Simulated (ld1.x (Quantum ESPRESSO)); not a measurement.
## H PAW: all-electron and pseudo phase curves

* Element: hydrogen (H)
* Generator: ld1.x (Quantum ESPRESSO) 7.5
* Type: PAW
* Functional: PBEsol
* Relativity: non-relativistic
* Frozen core: none
* Valence charge: 1
* Reference configuration: 1s0.5 (charge +0.5)
* Partial waves: 1s (bound): rcut 1.20, rcutus 1.50 bohr; 1s channel at 0.1 Ry: rcut 1.20, rcutus 1.50 bohr; 2p channel at 0.05 Ry: rcut 1.20, rcutus 1.55 bohr; 2p channel at -0.17 Ry: rcut 1.20, rcutus 1.55 bohr
* Local potential: all-electron potential smoothed inside 1.30 bohr (lloc = -1)
* Core correction: none
* Augmentation charge: BESSEL, radius 0.90 bohr

The phase is arctan(r·u′/u) with u = r·R(r), unwrapped; energies in Ry, scanned from -3 to 5 Ry. A pole is an energy at which the radial function vanishes at the test radius. The pseudo phase is shifted by a multiple of π to meet the all-electron one at the reference energy, and phase errors are pseudo minus all-electron; the curves can meet again beyond the range given. Levels narrower than the energy grid can be missing from the lists of poles.

Problem. For each channel, where are the poles, and over which energies does the pseudopotential scatter like the atom?

Solution.

| channel | radius (bohr) | reference energy (Ry) | poles, all-electron | poles, pseudo | unbroken range about the reference energy with phases within 0.05 rad | phase error 1 Ry above the reference energy (rad) |
| --- | --- | --- | --- | --- | --- | --- |
| s | 1.70 | -0.91 | 0.32 | 0.32 | below 3.8 | +0.000 |
| p | 1.70 | 0.05 | 4.89 | 4.90 | the whole range | +0.000 |

Phases in the s channel:

```json
{"E (Ry)": "-3.00", "all-electron": "1.127", "pseudo": "1.127"}
{"E (Ry)": "-2.52", "all-electron": "1.043", "pseudo": "1.044"}
{"E (Ry)": "-2.04", "all-electron": "0.892", "pseudo": "0.893"}
{"E (Ry)": "-1.56", "all-electron": "0.548", "pseudo": "0.548"}
{"E (Ry)": "-1.08", "all-electron": "-0.315", "pseudo": "-0.315"}
{"E (Ry)": "-0.60", "all-electron": "-1.113", "pseudo": "-1.113"}
{"E (Ry)": "-0.12", "all-electron": "-1.429", "pseudo": "-1.429"}
{"E (Ry)": "0.36", "all-electron": "-1.580", "pseudo": "-1.580"}
{"E (Ry)": "0.84", "all-electron": "-1.678", "pseudo": "-1.678"}
{"E (Ry)": "1.32", "all-electron": "-1.756", "pseudo": "-1.756"}
{"E (Ry)": "1.80", "all-electron": "-1.832", "pseudo": "-1.831"}
{"E (Ry)": "2.28", "all-electron": "-1.918", "pseudo": "-1.915"}
{"E (Ry)": "2.76", "all-electron": "-2.029", "pseudo": "-2.022"}
{"E (Ry)": "3.24", "all-electron": "-2.195", "pseudo": "-2.178"}
{"E (Ry)": "3.72", "all-electron": "-2.475", "pseudo": "-2.432"}
{"E (Ry)": "4.20", "all-electron": "-2.958", "pseudo": "-2.859"}
{"E (Ry)": "4.68", "all-electron": "-3.557", "pseudo": "-3.426"}
```

Cost: the run behind this took 0.36 s of wall time on one thread (processor not recorded).
